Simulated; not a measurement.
The numbers below are computed, except where a source is named.
Question: The actinium ion Ac36+, 53 electrons, occupied as [Kr] 4d10 4f7 (the NIST ground configuration). Code: a radial shooting solver on a logarithmic mesh with Libxc functionals. Model: scalar-relativistic Kohn-Sham, PBE, spin-unpolarised, spherical densities, point nucleus. Some entries of the table are withheld. Estimate them.

| orbital | occ. | eigenvalue (eV) | r(max) (bohr) | <r> (bohr) |
|---|---|---|---|---|
| 1s | 2 | -108453.2 | 0.008602 | (1) |
| 2s | 2 | -21096.96 | 0.05075 | (2) |
| 2p | 6 | -17919.54 | (3) | 0.05561 |
| 3s | 2 | -6233.706 | 0.1433 | 0.1547 |
| 3p | 6 | (4) | 0.1452 | 0.1581 |
| 3d | 10 | -4537.685 | 0.1185 | 0.1435 |
| 4s | 2 | -2435.533 | 0.3145 | 0.3266 |
| 4p | 6 | (5) | 0.3324 | 0.3459 |
| 4d | 10 | -1817.985 | 0.3316 | 0.3513 |
| 4f | 7 | (6) | 0.2810 | 0.3332 |

Answer: 
(1) 1s <r> (bohr): 0.01431
(2) 2s <r> (bohr): 0.06015
(3) 2p r(max) (bohr): 0.04302
(4) 3p eigenvalue (eV): -5342.499
(5) 4p eigenvalue (eV): -2130.164
(6) 4f eigenvalue (eV): -1498.578

Timing: the run behind this took 0.13 s (wall time) on one thread (processor not recorded).
